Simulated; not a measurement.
Isomers of C₂H₅FSSi, relaxed with PBE0-D4/def2-TZVP; electronic energies, one conformer each and not always the lowest. Functionals use def2-TZVPP; CBS adds triple-zeta CCSD(T) − MP2 to the MP2 limit of def2-TZVPP and def2-QZVPP.

Task: Order them by energy at frozen-core CCSD(T)/CBS, lowest first. (Estimate.)
A. `F/C=C(\[SiH3])S`
B. `F[Si]1(S)CC1`
C. `FC1C[SiH2]S1`
D. `C=C(F)S[SiH3]`
E. `F/C(S)=C\[SiH3]`
F. `C[Si@H]1S[C@H]1F`
G. `CC1(F)[SiH2]S1`
H. `C[Si]1(F)CS1`

Result: H (0.0 kcal/mol), B (18.0 kcal/mol), C (52.4 kcal/mol), F (56.2 kcal/mol), G (64.1 kcal/mol), D (68.6 kcal/mol), E (80.3 kcal/mol), A (83.0 kcal/mol).

Task: How do HF/CBS(def2), PBE-D4, PBE0-D4, B2PLYP place them (kcal/mol, against `C[Si]1(F)CS1`)? (Estimate.)

Result: the program gave:
```
            isomer  HF/CBS(def2)  PBE-D4  PBE0-D4  B2PLYP
    `FC1C[SiH2]S1`          51.8    48.7     49.5    52.6
 `F/C(S)=C\[SiH3]`          75.1    75.6     79.1    77.4
   `C=C(F)S[SiH3]`          63.5    64.3     67.6    66.3
  `CC1(F)[SiH2]S1`          66.1    58.7     61.3    63.7
    `F[Si]1(S)CC1`          17.7    17.2     17.4    17.9
`C[Si@H]1S[C@H]1F`          58.0    50.3     52.8    55.4
 `F/C=C(\[SiH3])S`          78.7    78.9     82.5    80.8
```

Wall-clock times of runs on species here (10 atoms): PBE-D4/def2-TZVPP single point (8 runs), 1.1 to 2.6 s each; PBE0-D4/def2-TZVP vibrational analysis (2 runs), 2.3 to 2.9 min each. They ran on 4 threads of various AMD EPYC and Arm Neoverse processors (where recorded). Some hosts were shared with other jobs. The program was a development build.
